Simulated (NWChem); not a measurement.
Species: AlNH$_{3}$ClF$_{2}$; SMILES of its parts N.[F][Al]([F])[Cl]

```xyz
8

Al     0.2405    -0.2881     0.0000
F      0.7506    -1.0026     1.4212
F      0.7506    -1.0026    -1.4212
Cl     0.0681     1.8190     0.0000
N     -1.6769    -0.8793     0.0000
H     -2.3149    -0.0814     0.0000
H     -1.8710    -1.4462    -0.8279
H     -1.8710    -1.4462     0.8279
```
Atoms are numbered in this order, from 1.

Computed with NWChem. The geometry was optimised at PBE0/def2-SVP. Total energies compare along this basis series because the functional is fixed.

```
level            basis functions  energy (Ha)  highest occupied level (eV)  orbital gap (eV)  dipole (D)
---------------  ---------------  -----------  ---------------------------  ----------------  ----------
PBE/pcseg-1                   93    -958.4906                        -7.46              6.17        6.48
PBE/aug-pcseg-1              150    -958.5147                        -7.50              5.65        6.13
PBE/pcseg-2                  200    -958.7268                        -7.45               [?]        6.32
PBE/STO-3G                    36    -946.8783                        -1.31              6.86        6.95
PBE/def2-SVP                  93    -958.1369                        -7.03              6.11        6.34
```

Task: What belongs in the gaps?

Result: 
- PBE/pcseg-2, orbital gap (eV): 5.84
